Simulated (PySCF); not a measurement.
PySCF job for BeCl, SMILES [Be][Cl], multiplicity 2, PBE0/def2-TZVPD. Coordinates come from a B3LYP-D3(BJ)/def2-TZVPD optimisation. The multiplicity is an assumed one; other spin states were not compared.

```python
import numpy as np
from pyscf import gto, scf, dft, lo
from pyscf.data import radii
from pyscf.prop.polarizability import uks as pol

mol = gto.M(
    atom='''
    Be    0.00000000    0.00000000   -1.46831891
    Cl    0.00000000    0.00000000    0.34548680
    ''',
    basis='def2-TZVPD',
    charge=0,
    spin=1,
    max_memory=1600,
    verbose=4,
)
mf = dft.UKS(mol, xc='pbe0').density_fit(auxbasis='def2-universal-jkfit')
mf.grids.level = 3
mf.conv_tol = 1e-10
mf.max_cycle = 100
mf.kernel()
fine, coarse = mf.grids, dft.Grids(mol).set(level=1).build(with_non0tab=True)
for _ in range(3):  # follow internal instabilities
    mf.grids = coarse
    mo, _, stable, _ = mf.stability(return_status=True, nroots=4)
    mf.grids = fine
    if stable:
        break
    mf.kernel(mf.make_rdm1(mo, mf.mo_occ))
mf.analyze()

# [left out here: the lines that compute and print the populations, bond orders and multipoles]
```

Log of the run:

```
[...]
  HOMO = -0.233772922577  LUMO = -0.0792710476063  gap/eV = 4.20421
Extra cycle  E= -474.788802220821  delta_E= 5.68e-13  |g|= 1.58e-07  |ddm|= 7.3e-07
converged SCF energy = -474.788802220821  <S^2> = 0.75141743  2S+1 = 2.0014169
tot grids = 11400
uhf_internal: lowest eigs of H = [0.25376814 0.25377976 0.4137307  0.43040358]
<class 'pyscf.df.df_jk.DFUKS'> wavefunction is stable in the internal stability analysis
**** SCF Summaries ****
Total Energy =                        -474.788802220820571
Nuclear Repulsion Energy =              19.838977319439579
One-electron Energy =                 -694.299966867053627
Two-electron Energy =                  199.672187326793505
Two-electron Coulomb Energy =          230.613681684618371
DFT Exchange-Correlation Energy =      -30.941494357824858
HOMO-LUMO gap [eV] =                     4.204210160631685
**** MO energy ****
                             alpha | beta                alpha | beta
MO #1   energy= -101.700041968534  | -101.699762329382  occ= 1 | 1
MO #2   energy= -9.52800524499535  | -9.52770274363223  occ= 1 | 1
MO #3   energy= -7.25820401934966  | -7.25699974924568  occ= 1 | 1
MO #4   energy= -7.25557733712734  | -7.25563786310228  occ= 1 | 1
MO #5   energy= -7.25557733712731  | -7.25563786310225  occ= 1 | 1
MO #6   energy= -4.13152838054071  | -4.11811540315244  occ= 1 | 1
MO #7   energy= -0.842713408131402 | -0.840839774078653 occ= 1 | 1
MO #8   energy= -0.423438368368849 | -0.417691428943112 occ= 1 | 1
MO #9   energy= -0.355652870659547 | -0.355231730443515 occ= 1 | 1
MO #10  energy= -0.355652870659523 | -0.355231730443482 occ= 1 | 1
MO #11  energy= -0.233772922576669 | -0.0792710476063299 occ= 1 | 0
MO #12  energy= -0.0448323319565222 | -0.00484237848047946 occ= 0 | 0
MO #13  energy= -0.0448323319565038 | -0.00484237848046215 occ= 0 | 0
MO #14  energy= 0.0161522065914051 | 0.0284424873427866 occ= 0 | 0
MO #15  energy= 0.0306215222642235 | 0.0574228457510885 occ= 0 | 0
MO #16  energy= 0.0456831219346279 | 0.0574228457510957 occ= 0 | 0
MO #17  energy= 0.0456831219346305 | 0.0628648207309553 occ= 0 | 0
MO #18  energy= 0.0670710150980281 | 0.0772965485502397 occ= 0 | 0
MO #19  energy= 0.0852558728564515 | 0.0950091991975932 occ= 0 | 0
MO #20  energy= 0.0852558728564601 | 0.0950091991976175 occ= 0 | 0
MO #21  energy= 0.142207056791388  | 0.172326719334594  occ= 0 | 0
MO #22  energy= 0.169847296558958  | 0.172326888703678  occ= 0 | 0
MO #23  energy= 0.169847459002268  | 0.17280033095879   occ= 0 | 0
MO #24  energy= 0.190776763081014  | 0.196150025604772  occ= 0 | 0
MO #25  energy= 0.209982728060088  | 0.229876818759575  occ= 0 | 0
MO #26  energy= 0.209982728060094  | 0.229876818759582  occ= 0 | 0
MO #27  energy= 0.212841024953794  | 0.234111182522742  occ= 0 | 0
MO #28  energy= 0.304345337020782  | 0.326538466553398  occ= 0 | 0
MO #29  energy= 0.304345337020798  | 0.326538466553435  occ= 0 | 0
MO #30  energy= 0.330548789642521  | 0.383035388150695  occ= 0 | 0
MO #31  energy= 0.400904643166634  | 0.425332436380974  occ= 0 | 0
MO #32  energy= 0.400904744771779  | 0.436048533132839  occ= 0 | 0
MO #33  energy= 0.415381371114719  | 0.43604867616255   occ= 0 | 0
MO #34  energy= 0.469073771711855  | 0.488157789490098  occ= 0 | 0
MO #35  energy= 0.46907377171188   | 0.488157789490108  occ= 0 | 0
MO #36  energy= 0.54437836147011   | 0.557749370353994  occ= 0 | 0
MO #37  energy= 0.54437836147013   | 0.557749370354015  occ= 0 | 0
MO #38  energy= 0.561437130003239  | 0.587560621085422  occ= 0 | 0
MO #39  energy= 0.588019153082302  | 0.587562173895657  occ= 0 | 0
MO #40  energy= 0.588020744207082  | 0.603816562257047  occ= 0 | 0
MO #41  energy= 0.694313384190188  | 0.722646763772335  occ= 0 | 0
MO #42  energy= 0.694313384190215  | 0.722646763772363  occ= 0 | 0
MO #43  energy= 0.698659679613958  | 0.72339803688732   occ= 0 | 0
MO #44  energy= 0.837371913192854  | 0.85090591142329   occ= 0 | 0
MO #45  energy= 1.13476637089002   | 1.14184221602665   occ= 0 | 0
MO #46  energy= 1.90866888287983   | 1.90834303322318   occ= 0 | 0
MO #47  energy= 1.9086830635077    | 1.90835731817969   occ= 0 | 0
MO #48  energy= 1.95559483759894   | 1.95813808119307   occ= 0 | 0
MO #49  energy= 1.95559483759896   | 1.95813808119307   occ= 0 | 0
MO #50  energy= 1.97920459445574   | 1.98174671047861   occ= 0 | 0
MO #51  energy= 2.08741723898797   | 2.08631957524958   occ= 0 | 0
MO #52  energy= 2.08741723898798   | 2.08631957524959   occ= 0 | 0
MO #53  energy= 2.09517231912069   | 2.09628903718366   occ= 0 | 0
MO #54  energy= 2.09517437173487   | 2.09629099136129   occ= 0 | 0
MO #55  energy= 2.17806876120824   | 2.18196837544426   occ= 0 | 0
MO #56  energy= 2.1780687612083    | 2.18196837544431   occ= 0 | 0
MO #57  energy= 2.32248957365189   | 2.32251082662806   occ= 0 | 0
MO #58  energy= 2.32248957365193   | 2.32251082662808   occ= 0 | 0
MO #59  energy= 2.37707786048038   | 2.37993131635091   occ= 0 | 0
MO #60  energy= 2.63894866527891   | 2.6460702633047    occ= 0 | 0
MO #61  energy= 5.2845498356898    | 5.29440185426498   occ= 0 | 0
MO #62  energy= 5.28454983568983   | 5.294401854265     occ= 0 | 0
MO #63  energy= 5.93813034227821   | 5.95989090845421   occ= 0 | 0
MO #64  energy= 7.38135814702256   | 7.39892224592228   occ= 0 | 0
MO #65  energy= 10.8050740437925   | 10.8049929118875   occ= 0 | 0
MO #66  energy= 10.8050740437926   | 10.8049929118875   occ= 0 | 0
MO #67  energy= 11.0178266765547   | 11.0200241522752   occ= 0 | 0
MO #68  energy= 24.9657290973198   | 24.96631053106     occ= 0 | 0

To work with the spin densities directly, `use mulliken_meta_spin()` only printing them here.

 ** Mulliken spin pop alpha/beta on meta-lowdin orthogonal AOs **
 ** Mulliken Spin Density (per AO)  **
spin_pop of  0 Be 1s        0.00005
spin_pop of  0 Be 2s        0.77756
spin_pop of  0 Be 3s        0.00184
spin_pop of  0 Be 4s        0.00001
spin_pop of  0 Be 5s        0.00008
spin_pop of  0 Be 2px       0.00516
spin_pop of  0 Be 2py       0.00516
spin_pop of  0 Be 2pz       0.08486
spin_pop of  0 Be 3px       0.00028
spin_pop of  0 Be 3py       0.00028
spin_pop of  0 Be 3pz       0.00084
spin_pop of  0 Be 4px       0.00000
spin_pop of  0 Be 4py       0.00000
spin_pop of  0 Be 4pz       0.00089
spin_pop of  0 Be 5px       0.00005
spin_pop of  0 Be 5py       0.00005
spin_pop of  0 Be 5pz       0.00148
spin_pop of  0 Be 3dxy      0.00000
spin_pop of  0 Be 3dyz     -0.00031
spin_pop of  0 Be 3dz^2     0.01388
spin_pop of  0 Be 3dxz     -0.00031
spin_pop of  0 Be 3dx2-y2    0.00000
spin_pop of  1 Cl 1s       -0.00000
spin_pop of  1 Cl 2s        0.00000
spin_pop of  1 Cl 3s        0.02645
spin_pop of  1 Cl 4s        0.01782
spin_pop of  1 Cl 5s        0.00039
spin_pop of  1 Cl 6s        0.00128
spin_pop of  1 Cl 2px      -0.00000
spin_pop of  1 Cl 2py      -0.00000
spin_pop of  1 Cl 2pz       0.00000
spin_pop of  1 Cl 3px      -0.00663
spin_pop of  1 Cl 3py      -0.00663
spin_pop of  1 Cl 3pz       0.05062
spin_pop of  1 Cl 4px       0.00023
spin_pop of  1 Cl 4py       0.00023
spin_pop of  1 Cl 4pz       0.00267
spin_pop of  1 Cl 5px      -0.00000
spin_pop of  1 Cl 5py      -0.00000
spin_pop of  1 Cl 5pz       0.00722
spin_pop of  1 Cl 6px      -0.00001
spin_pop of  1 Cl 6py      -0.00001
spin_pop of  1 Cl 6pz       0.00172
spin_pop of  1 Cl 7px      -0.00000
spin_pop of  1 Cl 7py      -0.00000
spin_pop of  1 Cl 7pz       0.00044
spin_pop of  1 Cl 3dxy     -0.00000
spin_pop of  1 Cl 3dyz      0.00058
spin_pop of  1 Cl 3dz^2     0.00349
spin_pop of  1 Cl 3dxz      0.00058
spin_pop of  1 Cl 3dx2-y2   -0.00000
spin_pop of  1 Cl 4dxy     -0.00000
spin_pop of  1 Cl 4dyz      0.00038
spin_pop of  1 Cl 4dz^2     0.00010
spin_pop of  1 Cl 4dxz      0.00038
spin_pop of  1 Cl 4dx2-y2   -0.00000
spin_pop of  1 Cl 5dxy     -0.00000
spin_pop of  1 Cl 5dyz      0.00021
spin_pop of  1 Cl 5dz^2     0.00557
spin_pop of  1 Cl 5dxz      0.00021
spin_pop of  1 Cl 5dx2-y2   -0.00000
spin_pop of  1 Cl 4f-3      0.00000
spin_pop of  1 Cl 4f-2     -0.00000
spin_pop of  1 Cl 4f-1      0.00006
spin_pop of  1 Cl 4f+0      0.00074
spin_pop of  1 Cl 4f+1      0.00006
spin_pop of  1 Cl 4f+2     -0.00000
spin_pop of  1 Cl 4f+3      0.00000
 ** Mulliken Spin Density (per atom)  **
spin density of  0 Be =      0.89184
spin density of  1 Cl =      0.10816
 ** Mulliken pop alpha/beta on meta-lowdin orthogonal AOs **
 ** Mulliken pop       alpha | beta **
pop of  0 Be 1s        0.99994 | 0.99989
pop of  0 Be 2s        0.89649 | 0.11893
pop of  0 Be 3s        0.00446 | 0.00262
pop of  0 Be 4s        0.00002 | 0.00001
pop of  0 Be 5s        0.00042 | 0.00034
pop of  0 Be 2px       0.01689 | 0.01173
pop of  0 Be 2py       0.01689 | 0.01173
pop of  0 Be 2pz       0.09693 | 0.01207
pop of  0 Be 3px       0.00189 | 0.00161
pop of  0 Be 3py       0.00189 | 0.00161
pop of  0 Be 3pz       0.00445 | 0.00360
pop of  0 Be 4px       0.00000 | 0.00000
pop of  0 Be 4py       0.00000 | 0.00000
pop of  0 Be 4pz       0.00117 | 0.00029
pop of  0 Be 5px       0.00031 | 0.00026
pop of  0 Be 5py       0.00031 | 0.00026
pop of  0 Be 5pz       0.00392 | 0.00244
pop of  0 Be 3dxy      0.00000 | 0.00000
pop of  0 Be 3dyz      0.00022 | 0.00054
pop of  0 Be 3dz^2     0.01405 | 0.00017
pop of  0 Be 3dxz      0.00022 | 0.00054
pop of  0 Be 3dx2-y2    0.00000 | 0.00000
pop of  1 Cl 1s        1.00000 | 1.00000
pop of  1 Cl 2s        0.99988 | 0.99988
pop of  1 Cl 3s        0.98814 | 0.96169
pop of  1 Cl 4s        0.01821 | 0.00039
pop of  1 Cl 5s        0.00094 | 0.00054
pop of  1 Cl 6s        0.00171 | 0.00043
pop of  1 Cl 2px       0.99997 | 0.99997
pop of  1 Cl 2py       0.99997 | 0.99997
pop of  1 Cl 2pz       0.99997 | 0.99996
pop of  1 Cl 3px       0.97378 | 0.98041
pop of  1 Cl 3py       0.97378 | 0.98041
pop of  1 Cl 3pz       0.93514 | 0.88452
pop of  1 Cl 4px       0.00088 | 0.00065
pop of  1 Cl 4py       0.00088 | 0.00065
pop of  1 Cl 4pz       0.00282 | 0.00016
pop of  1 Cl 5px       0.00001 | 0.00002
pop of  1 Cl 5py       0.00001 | 0.00002
pop of  1 Cl 5pz       0.00859 | 0.00137
pop of  1 Cl 6px       0.00006 | 0.00007
pop of  1 Cl 6py       0.00006 | 0.00007
pop of  1 Cl 6pz       0.00185 | 0.00013
pop of  1 Cl 7px       0.00001 | 0.00001
pop of  1 Cl 7py       0.00001 | 0.00001
pop of  1 Cl 7pz       0.00045 | 0.00001
pop of  1 Cl 3dxy      0.00000 | 0.00000
pop of  1 Cl 3dyz      0.00351 | 0.00293
pop of  1 Cl 3dz^2     0.01204 | 0.00855
pop of  1 Cl 3dxz      0.00351 | 0.00293
pop of  1 Cl 3dx2-y2    0.00000 | 0.00000
pop of  1 Cl 4dxy      0.00000 | 0.00000
pop of  1 Cl 4dyz      0.00163 | 0.00125
pop of  1 Cl 4dz^2     0.00059 | 0.00049
pop of  1 Cl 4dxz      0.00163 | 0.00125
pop of  1 Cl 4dx2-y2    0.00000 | 0.00000
pop of  1 Cl 5dxy      0.00000 | 0.00000
pop of  1 Cl 5dyz      0.00050 | 0.00028
pop of  1 Cl 5dz^2     0.00627 | 0.00070
pop of  1 Cl 5dxz      0.00050 | 0.00028
pop of  1 Cl 5dx2-y2    0.00000 | 0.00000
pop of  1 Cl 4f-3      0.00000 | 0.00000
pop of  1 Cl 4f-2      0.00000 | 0.00000
pop of  1 Cl 4f-1      0.00033 | 0.00027
pop of  1 Cl 4f+0      0.00155 | 0.00080
pop of  1 Cl 4f+1      0.00033 | 0.00027
pop of  1 Cl 4f+2      0.00000 | 0.00000
pop of  1 Cl 4f+3      0.00000 | 0.00000
In total            11.00000 | 10.00000
 [note: PySCF takes these on meta-Lowdin orbitals]
 ** Mulliken atomic charges   ( Nelec_alpha | Nelec_beta ) **
charge of  0Be =      0.77083  (     2.06051      1.16866 )
charge of  1Cl =     -0.77083  (     8.93949      8.83134 )
Dipole moment(X, Y, Z, Debye): -0.00000,  0.00000, -0.93063
Mulliken charges [-0.0206  0.0206] spin [0.9563 0.0437]
lowdin charges [-0.0535  0.0535] spin [0.8572 0.1428]
meta_lowdin charges [ 0.7708 -0.7708] spin [0.8918 0.1082]
bond order Be1-Cl2: Mayer 1.510, Wiberg (Lowdin) 2.209
dipole / D [-0.      0.     -0.9306] traceless quadrupole (Buckingham) / D A [[ 0.4936  0.     -0.    ]
 [ 0.      0.4936 -0.    ]
 [-0.     -0.     -0.9871]]
ESP charges [ 0.1506 -0.1506]
Isotropic polarizability 40.4541020738
Polarizability anisotropy 0.641607622329
```

The run converged.
